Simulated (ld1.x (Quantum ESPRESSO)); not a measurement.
Po (Z = 84): one change to a TM potential, before and after

```
Element                 : Po
Generator               : ld1.x (Quantum ESPRESSO) 7.5
Type                    : norm-conserving Troullier–Martins (Kleinman–Bylander form)
Functional              : LDA (PZ)
Relativity              : scalar-relativistic
Frozen core             : [Xe] 4f14 5d10
Valence charge          : 6
Reference configuration : 6s2 6p4
Partial waves           : 6s (bound): rc 1.90 bohr; 6p (bound): rc 2.05 bohr
Local potential         : the p channel
Core correction         : none
```

All-electron outer shells of the reference configuration (LDA (PZ), scalar-relativistic, ld1.x):

| shell | level (eV) | outermost node (bohr) | outermost maximum (bohr) |
| --- | --- | --- | --- |
| 5p | -106.27 | 0.47 | 0.83 |
| 5d | -33.33 | 0.50 | 0.99 |
| 6s | -17.20 | 0.96 | 1.79 |
| 6p | -5.82 | 1.11 | 2.30 |

Change: core correction a·sin(br)/r model core inside 1.92 bohr.

Cutoffs: the cutoffs (Ry, on a coarse ladder) from which the occupation-weighted sum of valence levels, in a spherical-Bessel basis at the reference potential, stays within 10 and 1 mRy of its value at 400 Ry; they do not see the model core or the augmentation charge, which bear on the density cutoff. Errors are all-electron minus pseudo energies relative to the spin-unpolarised reference configuration.

**Question.** What does the change do?

**Answer.** The potential gets neither clearly harder nor softer (30 Ry and 50 Ry → 30 Ry and 50 Ry); of the 9 tests that both files solve, the error grows in 5 and shrinks in 3 by more than 15 % and 0.3 meV (median size 18.8 → 12.0 meV); neither file shows a bound ghost. A model core, the more so a compact one, raises the density cutoff, which this test does not measure.

| quantity | base | changed |
| --- | --- | --- |
| cutoff, loose | 30 Ry | 30 Ry |
| cutoff, tight | 50 Ry | 50 Ry |
| bound ghosts | none | none |
| error for 6s2 6p3, meV [ΔE 9.43 eV] | +1.1 | -8.7 |
| error for 6s2 6p2, meV [ΔE 26.72 eV] | +19 | -45 |
| error for 6s2 6p1, meV [ΔE 52.59 eV] | +76 | -146 |
| error for 6s2 6p3.5, meV [ΔE 3.79 eV] | -0.5 | -2.3 |
| error for 6s1 6p5, meV [ΔE 11.56 eV] | +12 | -16 |
| error for 6s2 6p4.3, meV [ΔE -1.44 eV] | +1.0 | +0.6 |
| error for 6s0 6p6, meV [ΔE 23.47 eV] | +61 | -61 |
| error for 6s2 6p4 (spin-polarised), meV [ΔE -0.44 eV] | +86 | +8.0 |
| error for 6s2 6p3 (spin-polarised), meV [ΔE 8.22 eV] | +278 | +12 |
| s: phases at 2.25 bohr within 0.05 rad from the reference energy up to (Ry; the scan ends near 5) | 1.9 | 1.9 |
| p: phases at 2.25 bohr within 0.05 rad from the reference energy up to (Ry; the scan ends near 5) | 3.8 | 3.8 |

Timing: two timed runs behind this took 1.9 s of wall time each, on one thread (processor not recorded).
